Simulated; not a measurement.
Relaxation of mer-MoBr3(py)3 (C15H15Br3MoN3) with UKS PBE-D4/def2-SVP.

```sh
$ dft run in.yaml --threads 4 --pin off --events-out ev --progress --plain --max-ram 46080MiB --backend cuda --devices 0, --max-vram 37GiB
```

```yaml
crystal:
  periodic: [false, false, false]
  atoms:
    - {symbol: Br, position_ang: [0.972360, 0.016090, 2.598210]}
    - {symbol: Br, position_ang: [0.989000, -0.019700, -2.587390]}
    - {symbol: Br, position_ang: [3.612260, -0.019990, 0.016290]}
    - {symbol: C, position_ang: [-1.723990, 0.883300, -0.738490]}
    - {symbol: C, position_ang: [-3.100120, 0.921550, -0.769330]}
    - {symbol: C, position_ang: [-3.828870, 0.016100, -0.007850]}
    - {symbol: C, position_ang: [-3.112270, -0.894150, 0.759290]}
    - {symbol: C, position_ang: [-1.735690, -0.865090, 0.739390]}
    - {symbol: C, position_ang: [0.214010, 2.821620, 0.792280]}
    - {symbol: C, position_ang: [0.169120, 4.199510, 0.808040]}
    - {symbol: C, position_ang: [1.015640, 4.919610, -0.023620]}
    - {symbol: C, position_ang: [1.875370, 4.199700, -0.841760]}
    - {symbol: C, position_ang: [1.858190, 2.821590, -0.798870]}
    - {symbol: C, position_ang: [0.196490, -2.821850, -0.793790]}
    - {symbol: C, position_ang: [0.147390, -4.199310, -0.821680]}
    - {symbol: C, position_ang: [0.982790, -4.929110, 0.013060]}
    - {symbol: C, position_ang: [1.834110, -4.218790, 0.847950]}
    - {symbol: C, position_ang: [1.822840, -2.840280, 0.815380]}
    - {symbol: Mo, position_ang: [1.074230, -0.004700, 0.007490]}
    - {symbol: N, position_ang: [-1.015450, 0.006740, 0.003430]}
    - {symbol: N, position_ang: [1.043230, 2.112030, 0.003490]}
    - {symbol: N, position_ang: [1.020980, -2.121730, 0.008210]}
    - {symbol: H, position_ang: [-1.152310, 1.571840, -1.349090]}
    - {symbol: H, position_ang: [-3.593880, 1.652510, -1.389460]}
    - {symbol: H, position_ang: [-4.906490, 0.019540, -0.011930]}
    - {symbol: H, position_ang: [-3.616040, -1.620560, 1.376530]}
    - {symbol: H, position_ang: [-1.174020, -1.558590, 1.353760]}
    - {symbol: H, position_ang: [-0.435680, 2.255230, 1.450380]}
    - {symbol: H, position_ang: [-0.518910, 4.698010, 1.472100]}
    - {symbol: H, position_ang: [1.007780, 5.997690, -0.030580]}
    - {symbol: H, position_ang: [2.560080, 4.697980, -1.508830]}
    - {symbol: H, position_ang: [2.528700, 2.257610, -1.436170]}
    - {symbol: H, position_ang: [-0.445150, -2.248240, -1.453580]}
    - {symbol: H, position_ang: [-0.534090, -4.690280, -1.497910]}
    - {symbol: H, position_ang: [0.972080, -6.007150, 0.009940]}
    - {symbol: H, position_ang: [2.508730, -4.724570, 1.519690]}
    - {symbol: H, position_ang: [2.487580, -2.284180, 1.465430]}
basis:
  gaussian: {orbitals: def2-SVP, fitting: {mean_field: def2-universal-jkfit}}
magnetization: {spin_polarized: true, initial_magnetization: 3}
hamiltonian: {xc: pbe, dispersion: d4}
scf: {lower_state_search: "off"}
output: {orbitals: {seedname: orbitals}}
relax: {f_tol: 0.03, max_steps: 70}
```

Run time 25 s (4 threads of AMD EPYC 7R13 on a shared host and a share (37 GiB) of an NVIDIA H100 80GB HBM3), peak host memory 0.98 GiB.

Positions (Å) and forces (eV/Å) at steps 1, 2, 3, 4, 6 of 6:

```xyz
37
step=1 energy=-232175.5525 eV
Br    0.972    0.016    2.598   -0.044   -0.040   -0.204
Br    0.989   -0.020   -2.587   -0.049    0.037    0.227
Br    3.612   -0.020    0.016    0.032    0.001   -0.002
C    -1.724    0.883   -0.738    0.292    0.365   -0.370
C    -3.100    0.922   -0.769   -0.292   -0.059    0.086
C    -3.829    0.016   -0.008    0.158    0.001    0.000
C    -3.112   -0.894    0.759   -0.288    0.068   -0.086
C    -1.736   -0.865    0.739    0.283   -0.374    0.377
C     0.214    2.822    0.792   -0.348   -0.278    0.329
C     0.169    4.200    0.808    0.036    0.249   -0.052
C     1.016    4.920   -0.024    0.011   -0.134   -0.002
C     1.875    4.200   -0.842   -0.099    0.259    0.104
C     1.858    2.822   -0.799    0.415   -0.258   -0.424
C     0.196   -2.822   -0.794   -0.349    0.284   -0.333
C     0.147   -4.199   -0.822    0.042   -0.256    0.057
C     0.983   -4.929    0.013    0.002    0.137   -0.003
C     1.834   -4.219    0.848   -0.093   -0.256   -0.103
C     1.823   -2.840    0.815    0.412    0.243    0.433
Mo    1.074   -0.005    0.007    1.127   -0.005   -0.005
N    -1.015    0.007    0.003   -0.633   -0.004   -0.017
N     1.043    2.112    0.003   -0.010    0.471    0.030
N     1.021   -2.122    0.008   -0.020   -0.456   -0.032
H    -1.152    1.572   -1.349    0.370    0.283   -0.324
H    -3.594    1.653   -1.389   -0.310    0.533   -0.450
H    -4.906    0.020   -0.012   -0.805    0.004   -0.004
H    -3.616   -1.621    1.377   -0.317   -0.537    0.447
H    -1.174   -1.559    1.354    0.368   -0.283    0.325
H    -0.436    2.255    1.450   -0.239   -0.381    0.341
H    -0.519    4.698    1.472   -0.498    0.317    0.477
H     1.008    5.998   -0.031   -0.007    0.798   -0.007
H     2.560    4.698   -1.509    0.500    0.315   -0.488
H     2.529    2.258   -1.436    0.298   -0.437   -0.273
H    -0.445   -2.248   -1.454   -0.231    0.387   -0.341
H    -0.534   -4.690   -1.498   -0.497   -0.311   -0.484
H     0.972   -6.007    0.010   -0.009   -0.799    0.001
H     2.509   -4.725    1.520    0.492   -0.321    0.490
H     2.488   -2.284    1.465    0.298    0.437    0.279
37
step=2 energy=-232175.9096 eV
Br    0.938   -0.030    2.559    0.019   -0.003    0.107
Br    0.951    0.024   -2.543    0.027    0.006   -0.123
Br    3.637   -0.018    0.014   -0.102    0.001    0.002
C    -1.779    0.865   -0.784    0.221    0.083   -0.041
C    -3.168    0.911   -0.800   -0.184   -0.075    0.029
C    -3.898    0.016   -0.009    0.135    0.002    0.000
C    -3.180   -0.885    0.788   -0.183    0.073   -0.035
C    -1.790   -0.850    0.778    0.219   -0.089    0.042
C     0.251    2.885    0.830   -0.083   -0.196    0.138
C     0.200    4.275    0.834    0.043    0.146   -0.040
C     1.042    4.995   -0.021   -0.002   -0.106   -0.013
C     1.904    4.271   -0.853   -0.076    0.143    0.053
C     1.889    2.880   -0.809    0.154   -0.156   -0.132
C     0.232   -2.884   -0.829   -0.081    0.193   -0.142
C     0.175   -4.273   -0.844    0.044   -0.149    0.045
C     1.007   -5.003    0.014   -0.007    0.107    0.010
C     1.862   -4.289    0.860   -0.073   -0.139   -0.051
C     1.855   -2.898    0.826    0.160    0.149    0.131
Mo    1.094   -0.004    0.008    0.345   -0.007   -0.002
N    -1.073    0.004   -0.002   -0.405    0.009    0.018
N     1.077    2.178    0.019   -0.056    0.142    0.026
N     1.055   -2.186   -0.007   -0.058   -0.136   -0.023
H    -1.194    1.526   -1.432    0.152    0.030   -0.053
H    -3.668    1.638   -1.447   -0.084    0.132   -0.116
H    -4.992    0.020   -0.011   -0.217    0.002   -0.001
H    -3.689   -1.608    1.431   -0.085   -0.130    0.119
H    -1.215   -1.516    1.430    0.152   -0.030    0.050
H    -0.367    2.304    1.525   -0.039   -0.153    0.032
H    -0.491    4.781    1.514   -0.121    0.088    0.128
H     1.030    6.089   -0.035   -0.001    0.212   -0.006
H     2.589    4.773   -1.541    0.131    0.087   -0.124
H     2.556    2.293   -1.451    0.043   -0.167   -0.050
H    -0.378   -2.295   -1.525   -0.036    0.153   -0.031
H    -0.511   -4.772   -1.534   -0.121   -0.087   -0.131
H     0.991   -6.097    0.018   -0.002   -0.212    0.006
H     2.538   -4.799    1.551    0.130   -0.089    0.125
H     2.518   -2.319    1.478    0.043    0.168    0.053
37
step=3 energy=-232175.9439 eV
Br    0.978   -0.034    2.574   -0.035   -0.010   -0.040
Br    1.001    0.029   -2.568   -0.051    0.005    0.055
Br    3.628   -0.017    0.014    0.022    0.000   -0.001
C    -1.795    0.857   -0.800    0.052   -0.042   -0.040
C    -3.191    0.897   -0.825   -0.038   -0.004    0.031
C    -3.921    0.016   -0.009    0.074   -0.003   -0.001
C    -3.204   -0.869    0.813   -0.040    0.014   -0.026
C    -1.807   -0.839    0.799    0.053    0.045    0.047
C     0.264    2.884    0.853   -0.058   -0.014    0.004
C     0.213    4.280    0.857    0.022    0.019   -0.015
C     1.044    4.999   -0.016    0.009   -0.057    0.021
C     1.903    4.277   -0.860   -0.019    0.019    0.020
C     1.892    2.880   -0.816    0.034    0.020   -0.060
C     0.248   -2.885   -0.854   -0.058    0.013   -0.006
C     0.188   -4.281   -0.865    0.022   -0.022    0.014
C     1.008   -5.009    0.012    0.006    0.057   -0.020
C     1.862   -4.295    0.867   -0.018   -0.015   -0.020
C     1.860   -2.898    0.830    0.028   -0.020    0.068
Mo    1.103   -0.005    0.004    0.060    0.004    0.016
N    -1.097    0.008    0.004   -0.172   -0.015   -0.034
N     1.081    2.184    0.022   -0.004    0.066    0.022
N     1.061   -2.194   -0.014   -0.001   -0.059   -0.030
H    -1.195    1.495   -1.467    0.025   -0.028    0.048
H    -3.694    1.614   -1.491    0.007   -0.031    0.015
H    -5.022    0.020   -0.013    0.022    0.000    0.000
H    -3.717   -1.583    1.475    0.007    0.027   -0.017
H    -1.217   -1.482    1.470    0.028    0.029   -0.046
H    -0.350    2.286    1.544    0.050   -0.016   -0.027
H    -0.472    4.790    1.551    0.021   -0.006   -0.019
H     1.030    6.100   -0.032   -0.001   -0.025   -0.002
H     2.587    4.784   -1.556   -0.023   -0.006    0.014
H     2.546    2.279   -1.465   -0.034   -0.019    0.034
H    -0.356   -2.281   -1.550    0.047    0.017    0.027
H    -0.493   -4.784   -1.568    0.020    0.006    0.019
H     0.988   -6.110    0.022   -0.001    0.025    0.002
H     2.536   -4.810    1.568   -0.023    0.006   -0.014
H     2.510   -2.303    1.489   -0.032    0.020   -0.038
37
step=4 energy=-232175.9484 eV
Br    0.959   -0.044    2.573    0.009    0.009   -0.003
Br    0.969    0.036   -2.558    0.027   -0.006   -0.008
Br    3.637   -0.017    0.016   -0.001    0.001   -0.001
C    -1.789    0.842   -0.820    0.002    0.019    0.049
C    -3.186    0.886   -0.838   -0.001   -0.022   -0.016
C    -3.913    0.016   -0.009    0.031    0.004    0.003
C    -3.197   -0.860    0.822   -0.002    0.011    0.011
C    -1.800   -0.829    0.809    0.001   -0.022   -0.057
C     0.265    2.878    0.856    0.013    0.026    0.018
C     0.216    4.276    0.866    0.001   -0.010   -0.003
C     1.044    4.996   -0.009   -0.013   -0.017   -0.003
C     1.895    4.278   -0.864   -0.001   -0.012   -0.003
C     1.886    2.880   -0.825    0.009    0.034   -0.011
C     0.247   -2.878   -0.855    0.011   -0.028   -0.017
C     0.189   -4.275   -0.871    0.003    0.010    0.004
C     1.006   -5.004    0.008   -0.013    0.017    0.002
C     1.854   -4.295    0.872   -0.001    0.013    0.004
C     1.853   -2.897    0.839    0.017   -0.038    0.005
Mo    1.112   -0.004    0.008   -0.045   -0.003   -0.022
N    -1.094    0.002   -0.006   -0.083    0.016    0.035
N     1.081    2.185    0.021   -0.001    0.017    0.017
N     1.061   -2.193   -0.011   -0.003   -0.018   -0.006
H    -1.185    1.479   -1.483   -0.002   -0.044    0.011
H    -3.691    1.595   -1.512    0.010   -0.026    0.025
H    -5.014    0.021   -0.011    0.032   -0.001   -0.001
H    -3.711   -1.564    1.495    0.010    0.029   -0.023
H    -1.203   -1.470    1.475   -0.005    0.042   -0.012
H    -0.335    2.275    1.553    0.017   -0.002   -0.027
H    -0.463    4.785    1.566    0.023   -0.010   -0.024
H     1.029    6.097   -0.023    0.005   -0.033    0.006
H     2.571    4.789   -1.565   -0.024   -0.009    0.024
H     2.534    2.276   -1.476   -0.024    0.005    0.019
H    -0.345   -2.268   -1.554    0.019    0.002    0.026
H    -0.487   -4.777   -1.579    0.022    0.010    0.024
H     0.984   -6.105    0.016    0.005    0.033   -0.005
H     2.521   -4.812    1.577   -0.025    0.009   -0.023
H     2.501   -2.299    1.497   -0.026   -0.004   -0.018
37
step=6 energy=-232175.9508 eV
Br    0.977   -0.042    2.572   -0.001    0.003   -0.001
Br    0.993    0.034   -2.564   -0.001   -0.003    0.001
Br    3.641   -0.015    0.012   -0.005    0.000    0.000
C    -1.784    0.828   -0.833   -0.007   -0.003    0.003
C    -3.180    0.869   -0.856   -0.001    0.003   -0.005
C    -3.906    0.017   -0.010   -0.003    0.000    0.000
C    -3.192   -0.842    0.840   -0.001   -0.003    0.005
C    -1.795   -0.813    0.825   -0.007    0.003   -0.003
C     0.272    2.871    0.866    0.008    0.012   -0.001
C     0.217    4.267    0.879   -0.005    0.000    0.004
C     1.034    4.991   -0.002    0.002   -0.001    0.002
C     1.879    4.279   -0.866    0.001    0.002   -0.005
C     1.876    2.883   -0.830    0.001    0.007    0.006
C     0.255   -2.873   -0.866    0.008   -0.012    0.002
C     0.190   -4.268   -0.882   -0.005   -0.001   -0.005
C     0.995   -5.000    0.004    0.002    0.001   -0.001
C     1.839   -4.296    0.875    0.001   -0.002    0.005
C     1.846   -2.899    0.842    0.001   -0.007   -0.006
Mo    1.116   -0.005    0.004    0.007    0.000   -0.001
N    -1.091    0.004   -0.002    0.005    0.000    0.001
N     1.082    2.183    0.022   -0.005   -0.008   -0.007
N     1.064   -2.192   -0.015   -0.005    0.008    0.007
H    -1.177    1.443   -1.513    0.007   -0.002    0.004
H    -3.686    1.561   -1.544    0.000   -0.001   -0.001
H    -5.006    0.021   -0.013    0.002    0.000    0.000
H    -3.708   -1.529    1.526    0.000    0.001    0.001
H    -1.197   -1.434    1.508    0.007    0.002   -0.004
H    -0.321    2.262    1.564    0.001   -0.005    0.001
H    -0.456    4.773    1.586   -0.001    0.002    0.001
H     1.016    6.091   -0.011    0.000   -0.001    0.001
H     2.545    4.796   -1.571   -0.001    0.002   -0.002
H     2.517    2.281   -1.489    0.000   -0.002    0.003
H    -0.329   -2.258   -1.567    0.001    0.006   -0.001
H    -0.481   -4.768   -1.594   -0.001   -0.002    0.000
H     0.970   -6.100    0.011    0.000    0.001   -0.001
H     2.497   -4.818    1.584   -0.001   -0.002    0.002
H     2.487   -2.302    1.507    0.000    0.003   -0.003
```

In the def2 sets Mo takes a core potential; there is no spin–orbit coupling. Single mean-field runs in def2-SVP are fitted with def2-universal-jkfit.
